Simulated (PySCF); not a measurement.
# Electron correlation in Pa⁷⁵⁺ (protactinium, charge +75)

[Ne] 3s2 3p4, high-spin 3P determinant. Computed with PySCF 2.14 in an even-tempered Gaussian basis (17 s from 25 bohr⁻², ratio 2.5; 13 p from 32 bohr⁻², ratio 2.5; 4 d from 130 bohr⁻², ratio 2.7; 4 f from 190 bohr⁻², ratio 2.7), with the spin-free X2C one-electron Hamiltonian (Gaussian nucleus). Frozen: 1s2; 14 electrons correlated; the 19 highest virtual orbitals of each spin left out.

```tsv
level	correlation energy (mhartree)
CCSD	-647.71
(T)	-0.34
CCSD(T)	-648.05
```

Diagnostics: T1 = 0.00015, D1 = 0.0007, largest double amplitude 0.010.

Q: Is a single reference adequate?

A: Yes, within this model without spin-orbit coupling: T1 lies below 0.03 and no double amplitude reaches 0.07.

At this charge the one-electron X2C treatment keeps the bare 1/r₁₂, with no two-electron picture change or Breit term. The effect here is smaller than on the frozen 1s shell; and a scalar Hamiltonian misses the large spin-orbit splitting of the p shells, which matters for ns² → np² pairs.

Spin-orbit coupling is strong in this species, so the high-spin LS determinant is a model state.
